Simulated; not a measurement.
Reaction (substitution at a C–Si bond): `C[SiH2]BO` + `CC[SeH]` → `CC[Se]C` + `OB[SiH3]`

Gas-phase electronic energies from the program, PBE0-D4/def2-TZVP geometries. CCSD(T)/CBS adds triple-zeta CCSD(T) − MP2 to the extrapolated MP2 energy (def2 sets, frozen cores). Functionals use def2-TZVPP. B3LYP here is the variant with VWN-RPA as its local correlation; programs differ in this. For Se outer-core shells are correlated without core-valence functions, which leaves a few kJ/mol of doubt a bond. Scalar relativity is left out up to krypton. One conformer a species, not always the lowest.

`C[SiH2]BO`:

```xyz
11

C    -0.508   -1.606   -0.203
Si   -0.879    0.191    0.193
B     0.748    1.398    0.118
O     1.949    0.853   -0.186
H    -0.093   -1.698   -1.210
H     0.227   -2.009    0.497
H    -1.408   -2.220   -0.146
H    -1.907    0.721   -0.753
H    -1.483    0.298    1.556
H     0.685    2.583    0.335
H     2.669    1.490   -0.200
```

`CC[SeH]`:

Z-matrix (Å, degrees):
```
C
C 1 1.512
H 1 1.091 2 111.2
H 1 1.095 2 110.4 3 120.3
H 1 1.092 2 111.2 3 -120.1
Se 2 1.958 1 114.0 3 57.4
H 2 1.090 1 112.1 3 -179.9
H 2 1.092 1 111.4 3 -59.4
H 6 1.469 2 95.0 1 63.4
```

`CC[Se]C`:

Z-matrix (Å, degrees):
```
C
C 1 1.514
H 1 1.092 2 111.3
H 1 1.092 2 111.3 3 120.5
H 1 1.093 2 110.4 3 -119.8
Se 2 1.952 1 110.2 3 -60.3
H 2 1.092 1 111.2 3 59.2
H 2 1.092 1 111.2 3 -179.8
C 6 1.940 2 97.1 1 179.7
H 9 1.090 6 110.4 2 61.1
H 9 1.089 6 107.1 2 179.9
H 9 1.089 6 110.4 2 -61.2
```

`OB[SiH3]`:

Z-matrix (Å, degrees):
```
Si
B 1 2.027
H 1 1.492 2 109.6
H 1 1.488 2 113.7 3 -121.5
H 1 1.492 2 109.6 3 117.0
O 2 1.350 1 119.4 3 121.3
H 2 1.206 1 121.4 3 -58.6
H 6 0.962 2 113.7 1 -180.0
```

```tsv
level	ΔE (kJ/mol)
B3LYP-D4	39.0
ωB97X-V	39.5
HF/def2-SVP	43.3
HF/def2-QZVPP	38.8
```

(1) What does CCSD(T)/CBS give? (Best estimate.)

Largest T1 diagnostic among the species: 0.014.

Results:

(1) The calculation gave: +39.1 kJ/mol. The listed levels differ from it by -0.1, 0.4, 4.2, -0.3 kJ/mol.

From BLYP to BHLYP (50 % exact exchange), in def2-TZVPP and without D4, ΔE moves by +3.2 kJ/mol. At CCSD(T), def2-SVP lies +3.6 kJ/mol from the extrapolated value and def2-TZVPP −1.5 kJ/mol.

CCSD(T)/CBS has its own doubt, a few kJ/mol and more with outer-core shells, so smaller differences from it don't rank the levels.

Wall-clock times of runs on species here (8 to 12 atoms): PBE0-D4/def2-TZVPP single point (4 runs), 1.9 to 3.8 s each; CCSD(T)/def2-SVP single point (4 runs), 1.1 to 9 s each; wB97X-V/def2-TZVPP single point (4 runs), 6.5 to 11 s each; PBE0-D4/def2-TZVP relaxation (4 runs), 19 to 31 s each; PBE0-D4/def2-TZVP vibrational analysis (4 runs), 57 s to 2.9 min each; CCSD(T)/def2-TZVPP single point (4 runs), 23 s to 7.1 min each. They ran on 2 to 4 threads of Arm Neoverse V1 (where recorded). Some hosts were shared, so the times are rough. The program was a development build.
